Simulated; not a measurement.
All-electron atom: Tb+ in [Kr] 4d10 4f9 5s1.5 5p6 6s1.5 (fractional occupations, a model configuration). Method: scalar-relativistic Kohn-Sham, BLYP, spin-polarised, spherical densities, point nucleus; open shells are filled with parallel spins first (spin-orbit coupling, left out, can overturn this in heavy ions); computed with a radial shooting solver on a logarithmic mesh with Libxc functionals.

Local quantities along the radius. ELF = 1/(1 + alpha^2) is the electron localisation function; alpha = (tau - tau_W)/tau_unif compares the Pauli kinetic energy density with that of the uniform gas (summed over spins); r v_xc is r times the local exchange-correlation potential of spin up (hartree bohr); 4 pi r^2 rho is in e/bohr. tau is taken from the large components.

| r (bohr) | ELF | alpha | r v_xc | 4 pi r^2 rho |
|---|---|---|---|---|
| 0.00122 | 0.999 | 0.02428 | -0.1303 | 6.082 |
| 0.001654 | 0.999 | 0.02574 | -0.1517 | 9.811 |
| 0.00226 | 0.999 | 0.02848 | -0.1812 | 15.69 |
| 0.003062 | 0.999 | 0.03307 | -0.2180 | 24.12 |
| 0.00415 | 0.998 | 0.04091 | -0.2633 | 35.73 |
| 0.005625 | 0.997 | 0.05489 | -0.3163 | 50.33 |
| 0.007623 | 0.993 | 0.08163 | -0.3746 | 66.33 |
| 0.01041 | 0.981 | 0.1403 | -0.4346 | 80.39 |
| 0.01411 | 0.929 | 0.2761 | -0.4854 | 86.86 |
| 0.01913 | 0.730 | 0.6084 | -0.5215 | 83.93 |
| 0.02592 | 0.405 | 1.211 | -0.5463 | 77.44 |
| 0.03513 | 0.347 | 1.372 | -0.5975 | 80.94 |
| 0.048 | 0.593 | 0.8278 | -0.7412 | 100.8 |
| 0.06505 | 0.744 | 0.5862 | -0.8675 | 115.7 |
| 0.08816 | 0.582 | 0.8479 | -0.9042 | 103.1 |
| 0.1195 | 0.339 | 1.397 | -0.9111 | 86.91 |
| 0.1619 | 0.583 | 0.8458 | -1.104 | 98.63 |
| 0.2212 | 0.734 | 0.6020 | -1.213 | 93.15 |
| 0.2998 | 0.334 | 1.411 | -1.085 | 53.57 |
| 0.4063 | 0.394 | 1.239 | -1.182 | 46.23 |
| 0.5507 | 0.725 | 0.6164 | -1.409 | 51.23 |
| 0.7463 | 0.534 | 0.9347 | -1.312 | 31.10 |
| 1.011 | 0.325 | 1.442 | -1.172 | 15.47 |
| 1.382 | 0.531 | 0.9406 | -1.131 | 9.606 |
| 1.873 | 0.459 | 1.086 | -0.9596 | 4.516 |
| 2.538 | 0.145 | 2.431 | -0.7698 | 1.527 |
| 3.44 | 0.267 | 1.659 | -0.6820 | 0.6762 |
| 4.662 | 0.838 | 0.4395 | -0.5665 | 0.2782 |
| 6.369 | 0.956 | 0.2142 | -0.4005 | 0.04938 |
| 8.632 | 0.873 | 0.3817 | -0.2403 | 0.002920 |

On this mesh the ELF has minima near r = 0.030, 0.12, 0.35, 1.0, 3.0 bohr, which separate the shells, and maxima near 0.065 (0.74), 0.22 (0.73), 0.55 (0.72), 1.6 (0.56), 6.4 (0.96).

The calculation behind this took 0.44 s of wall time on one thread of Arm Neoverse N1. The host was shared, so the time is rough.
